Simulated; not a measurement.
Reactions of C₂H₅F₂NO, SMILES `COC(N)(F)F`.

Computed with an electronic-structure code on PBE0-D4/def2-TZVP structures; ΔE is electronic, products minus reactants. CCSD(T)/CBS is the MP2 limit (def2-TZVPP, def2-QZVPP) plus CCSD(T) − MP2 in def2-TZVPP, frozen cores. This one scheme is used for every species. DFT in def2-TZVPP. Elements past krypton have def2 core potentials. For Cd, Sb outer-core shells are correlated without core-valence functions, which leaves a few kJ/mol of doubt a bond. One conformer a species, not always the lowest.

```csv
reaction,CCSD(T)/CBS(def2) (kcal/mol)
`COC(N)(F)F` + `N[SiH3]` → `NC(F)(F)N[SiH3]` + CH₃OH,0.0
`COC(N)(F)F` + `C=N` → `C=NC(N)(F)F` + CH₃OH,1.2
`COC(N)(F)F` + `[OH][SbH][SiH3]` → `C[O][SbH][SiH3]` + `NC(O)(F)F`,?
`COC(N)(F)F` + `[OH][Cd][OH]` → `C[O][Cd][OH]` + `NC(O)(F)F`,5.6
```

Question: Fill in the missing values. (An estimate is asked.)

Answer: The calculation gave: `COC(N)(F)F` + `[OH][SbH][SiH3]` → `C[O][SbH][SiH3]` + `NC(O)(F)F`: +2.6 kcal/mol.

Largest T1 diagnostic: 0.017, for `C[O][Cd][OH]`.

Wall-clock times of runs on species here: CCSD(T)/def2-TZVPP single point (11 runs), 2.5 s to 7.5 min each. They ran on 2 to 4 threads of various AMD EPYC, Arm Neoverse and Intel Xeon processors (where recorded). Some shared hosts; development build.
